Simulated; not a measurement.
Reactions of C₂H₃BrF₂, SMILES `FC(F)CBr`.

Program: an electronic-structure code. Geometries: PBE0-D4/def2-TZVP. ΔE: electronic, gas phase. CCSD(T)/CBS adds triple-zeta CCSD(T) − MP2 to the extrapolated MP2 energy (def2 sets, frozen cores). This one scheme is used for every species, atoms too. Functionals use def2-TZVPP. Open shells (•) are unrestricted, without spin–orbit coupling. Spin–orbit coupling would lower the free atoms: a little for C, F; clearly for Br. For Br outer-core shells are correlated without core-valence functions, so the limit isn't a true one: a few kJ/mol of doubt a bond, and 10 to 20 or more in all where bonds break to atoms. Scalar relativity is left out up to krypton. Each species was taken in one conformer, which may not be the lowest.

```json
{"reaction": "`FC(F)CBr` + H₂ → difluoromethane + `CBr`", "ωB97M-V (eV)": "-0.46", "ωB97X-V (eV)": "-0.47", "MP2/CBS(def2) (eV)": "-0.44", "CCSD(T)/CBS(def2) (eV)": "-0.47"}
{"reaction": "`FC(F)CBr` → Br• + 2 C• + 2 F• + 3 H•", "ωB97M-V (eV)": "30.46", "ωB97X-V (eV)": "30.48", "MP2/CBS(def2) (eV)": "31.40", "CCSD(T)/CBS(def2) (eV)": "30.47"}
{"reaction": "`FC(F)CBr` → `FC(F)Br` + `[CH2]` (triplet)", "ωB97M-V (eV)": "4.68", "ωB97X-V (eV)": "4.77", "MP2/CBS(def2) (eV)": "4.80", "CCSD(T)/CBS(def2) (eV)": "4.68"}
{"reaction": "`FC(F)CBr` → `FCBr` + `[CH]F`", "ωB97M-V (eV)": "4.27", "ωB97X-V (eV)": "4.35", "MP2/CBS(def2) (eV)": "4.58", "CCSD(T)/CBS(def2) (eV)": "4.29"}
{"reaction": "`FC(F)CBr` → `F[CH]F`• + `[CH2]Br`•", "ωB97M-V (eV)": "4.20", "ωB97X-V (eV)": "4.15", "MP2/CBS(def2) (eV)": "4.43", "CCSD(T)/CBS(def2) (eV)": "4.23"}
{"reaction": "`FC(F)CBr` → Br• + `[CH2]C(F)F`•", "ωB97M-V (eV)": "3.22", "ωB97X-V (eV)": "3.25", "MP2/CBS(def2) (eV)": "3.57", "CCSD(T)/CBS(def2) (eV)": "3.34"}
{"reaction": "`FC(F)CBr` + HCl → `FC(Cl)CBr` + H–F", "ωB97M-V (eV)": "0.12", "ωB97X-V (eV)": "0.15", "MP2/CBS(def2) (eV)": "-0.11", "CCSD(T)/CBS(def2) (eV)": "0.00"}
{"reaction": "`FC(F)CBr` + NH₃ → `NCC(F)F` + HBr", "ωB97M-V (eV)": "0.02", "ωB97X-V (eV)": "0.00", "MP2/CBS(def2) (eV)": "0.11", "CCSD(T)/CBS(def2) (eV)": "0.06"}
{"reaction": "`FC(F)CBr` → `FCC(F)Br`", "ωB97M-V (eV)": "0.39", "ωB97X-V (eV)": "0.38", "MP2/CBS(def2) (eV)": "0.39", "CCSD(T)/CBS(def2) (eV)": "0.38"}
{"reaction": "`FC(F)CBr` + `C[SiH2]O` → `C[SiH2]OC(F)F` + `CBr`", "ωB97M-V (eV)": "-0.13", "ωB97X-V (eV)": "-0.15", "MP2/CBS(def2) (eV)": "-0.02", "CCSD(T)/CBS(def2) (eV)": "-0.06"}
```

Largest T1 diagnostic: 0.018, for `[CH]F`.

Wall times of runs on species here (2 to 12 atoms): PBE0-D4/def2-TZVPP single point (20 runs), 0.05 to 3.7 s each on 2 to 4 threads; B97M-V/def2-TZVPP single point (15 runs), 0.15 to 19 s each on 2 to 4 threads; wB97X-V/def2-TZVPP single point (20 runs), 0.15 to 9.5 s each on 2 to 4 threads; CCSD(T)/def2-TZVPP single point (20 runs), 0.1 s to 7 min each on 2 to 4 threads, plus one NVIDIA H100 GPU for one of the runs; PBE0-D4/def2-TZVP vibrational analysis (15 runs), 0.15 s to 2.1 min each on 2 to 4 threads; PBE0-D4/def2-TZVP relaxation (20 runs), 0.15 to 41 s each on 2 to 4 threads. They ran on various AMD EPYC, Arm Neoverse and Intel Xeon processors (where recorded). Some hosts and some GPUs were shared, so the times are rough. The program was a development build.
